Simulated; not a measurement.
CH3AlF, SMILES `[CH3][Al-][F]` (charge -1, multiplicity 3).

Z-matrix (Å, degrees):
```
C
H 1 1.0951
H 1 1.0958 2 107.94
H 1 1.0958 2 107.94 3 -117.09
Al 1 2.0154 2 109.55 3 121.45
F 5 1.7185 1 112.94 2 180.00
```
Charge -1, spin multiplicity 3.

Question: Give the CASSCF energy and the corrected energy for frozen-core SC-NEVPT2@CASSCF(2e,2o)/aug-cc-pVTZ // PBE0-D3(BJ)/def2-TZVPD.

Answer: 
```
Item                        Value
-------------------  ------------
CASSCF energy        -381.0759 Ha
corrected energy     -381.5875 Ha
```
